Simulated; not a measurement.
Ti(OiPr)2Cl2 (C6H14Cl2O2Ti). Total charge 0; singlet. Geometry PBE-D4/def2-SVP; atoms count from 1.

Cartesian coordinates in Å:
```
Ti 0.683 1.443 0.137
O -1.046 1.144 0.027
C -2.174 0.738 -0.739
C -1.749 -0.314 -1.765
C -2.804 1.978 -1.374
H -2.895 0.282 -0.020
H -1.014 0.120 -2.475
H -2.625 -0.672 -2.342
H -1.281 -1.187 -1.267
H -3.095 2.710 -0.594
H -2.076 2.465 -2.055
H -3.708 1.704 -1.954
O 1.543 -0.090 0.072
C 1.894 -1.326 0.684
C 0.743 -1.809 1.569
C 3.203 -1.137 1.448
H 2.050 -2.055 -0.147
H 0.561 -1.082 2.388
H 0.984 -2.792 2.020
H -0.191 -1.915 0.982
H 4.005 -0.788 0.768
H 3.069 -0.378 2.246
H 3.526 -2.090 1.912
Cl 1.151 2.372 2.107
Cl 1.246 2.681 -1.629
```

Single mean-field runs in def2-TZVP are fitted with def2-universal-jkfit.

Estimate the Mulliken populations from the PBE0/def2-TZVP orbitals of the program.


```json
{"atom": "Ti1", "charge (e)": "1.27", "d electrons": "2.17"}
{"atom": "O2", "charge (e)": "-0.50", "d electrons": "–"}
{"atom": "C3", "charge (e)": "0.09", "d electrons": "–"}
{"atom": "C4", "charge (e)": "-0.36", "d electrons": "–"}
{"atom": "C5", "charge (e)": "-0.37", "d electrons": "–"}
{"atom": "H6", "charge (e)": "0.09", "d electrons": "–"}
{"atom": "H7", "charge (e)": "0.13", "d electrons": "–"}
{"atom": "H8", "charge (e)": "0.13", "d electrons": "–"}
{"atom": "H9", "charge (e)": "0.12", "d electrons": "–"}
{"atom": "H10", "charge (e)": "0.14", "d electrons": "–"}
{"atom": "H11", "charge (e)": "0.14", "d electrons": "–"}
{"atom": "H12", "charge (e)": "0.12", "d electrons": "–"}
{"atom": "O13", "charge (e)": "-0.50", "d electrons": "–"}
{"atom": "C14", "charge (e)": "0.09", "d electrons": "–"}
{"atom": "C15", "charge (e)": "-0.36", "d electrons": "–"}
{"atom": "C16", "charge (e)": "-0.37", "d electrons": "–"}
{"atom": "H17", "charge (e)": "0.09", "d electrons": "–"}
{"atom": "H18", "charge (e)": "0.13", "d electrons": "–"}
{"atom": "H19", "charge (e)": "0.13", "d electrons": "–"}
{"atom": "H20", "charge (e)": "0.12", "d electrons": "–"}
{"atom": "H21", "charge (e)": "0.14", "d electrons": "–"}
{"atom": "H22", "charge (e)": "0.14", "d electrons": "–"}
{"atom": "H23", "charge (e)": "0.12", "d electrons": "–"}
{"atom": "Cl24", "charge (e)": "-0.37", "d electrons": "–"}
{"atom": "Cl25", "charge (e)": "-0.37", "d electrons": "–"}
```
Mulliken values depend strongly on the basis.

And the Mayer bond orders between heavy atoms (over 0.3)?

Ti1–O2 1.10 (1.76 Å); Ti1–O13 1.10 (1.76 Å); Ti1–Cl24 1.03 (2.23 Å); Ti1–Cl25 1.03 (2.23 Å); O2–C3 0.92 (1.42 Å); C3–C4 1.00 (1.53 Å); C3–C5 1.00 (1.53 Å); O13–C14 0.92 (1.42 Å); C14–C15 1.00 (1.53 Å); C14–C16 1.00 (1.53 Å).
